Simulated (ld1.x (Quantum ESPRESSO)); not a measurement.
**Scattering properties, TM potential for uranium**

U, norm-conserving Troullier–Martins (Kleinman–Bylander form), made with ld1.x (Quantum ESPRESSO) 7.5 (PBE, fully relativistic). Core [Xe] 4f14 5d10 6s2, reference 5f3 6p6 6d2 7s1 7p0. Waves: 6p (bound): rc 2.55 bohr; 6d (bound): rc 2.95 bohr; 5f (bound): rc 1.25 bohr; 7s (bound): rc 2.80 bohr. Local part: the s channel. Core correction: none.

Open shells are filled in proportion to 2j + 1 (rel_dist='average').

The phase is arctan(r·u′/u) with u = r·R(r), unwrapped; energies in Ry, scanned from -4 to 5 Ry. A pole is an energy at which the radial function vanishes at the test radius. The pseudo phase is shifted by a multiple of π to meet the all-electron one at the reference energy, and phase errors are pseudo minus all-electron; the curves can meet again beyond the range given. Levels narrower than the energy grid can be missing from the lists of poles.

| channel | radius (bohr) | reference energy (Ry) | poles, all-electron | poles, pseudo | unbroken range about the reference energy with phases within 0.05 rad | phase error 1 Ry above the reference energy (rad) |
| --- | --- | --- | --- | --- | --- | --- |
| s | 3.19 | -0.29 | -3.40, 2.03 | 0.87, 3.29 | -3.2 to 0.0 | -0.160 |
| p1/2 | 3.19 | -2.14 | -2.04, 3.03 | -2.04, 4.88 | below -0.7 | +0.026 |
| p3/2 | 3.19 | -1.49 | -1.28, 3.87 | -1.27 | below -0.1 | +0.025 |
| d3/2 | 3.19 | -0.16 | 0.66 | 0.71 | below 1.7 | +0.014 |
| d5/2 | 3.19 | -0.13 | 0.79 | 0.84 | below 1.9 | +0.012 |
| f5/2 | 3.19 | -0.21 | -0.12, 3.52 | -0.12 | -0.3 to 0.3 | +0.140 |
| f7/2 | 3.19 | -0.15 | -0.05, 3.58 | -0.04 | -0.2 to 0.3 | +0.146 |

Phases in the p1/2 channel:

```json
{"E (Ry)": "-4.00", "all-electron": "1.393", "pseudo": "1.396"}
{"E (Ry)": "-3.52", "all-electron": "1.374", "pseudo": "1.378"}
{"E (Ry)": "-3.04", "all-electron": "1.344", "pseudo": "1.350"}
{"E (Ry)": "-2.56", "all-electron": "1.260", "pseudo": "1.271"}
{"E (Ry)": "-2.08", "all-electron": "-1.511", "pseudo": "-1.509"}
{"E (Ry)": "-1.60", "all-electron": "-1.753", "pseudo": "-1.740"}
{"E (Ry)": "-1.12", "all-electron": "-1.825", "pseudo": "-1.799"}
{"E (Ry)": "-0.64", "all-electron": "-1.911", "pseudo": "-1.857"}
{"E (Ry)": "-0.16", "all-electron": "-2.068", "pseudo": "-1.938"}
{"E (Ry)": "0.32", "all-electron": "-2.509", "pseudo": "-2.082"}
{"E (Ry)": "0.80", "all-electron": "-3.713", "pseudo": "-2.416"}
{"E (Ry)": "1.28", "all-electron": "-4.335", "pseudo": "-3.272"}
{"E (Ry)": "1.76", "all-electron": "-4.532", "pseudo": "-4.073"}
{"E (Ry)": "2.24", "all-electron": "-4.626", "pseudo": "-4.376"}
{"E (Ry)": "2.72", "all-electron": "-4.684", "pseudo": "-4.510"}
{"E (Ry)": "3.20", "all-electron": "-4.727", "pseudo": "-4.585"}
{"E (Ry)": "3.68", "all-electron": "-4.764", "pseudo": "-4.634"}
{"E (Ry)": "4.16", "all-electron": "-4.803", "pseudo": "-4.670"}
{"E (Ry)": "4.64", "all-electron": "-4.850", "pseudo": "-4.699"}
```

Timing: the calculation behind this took 3.7 s of wall time on one thread (processor not recorded).
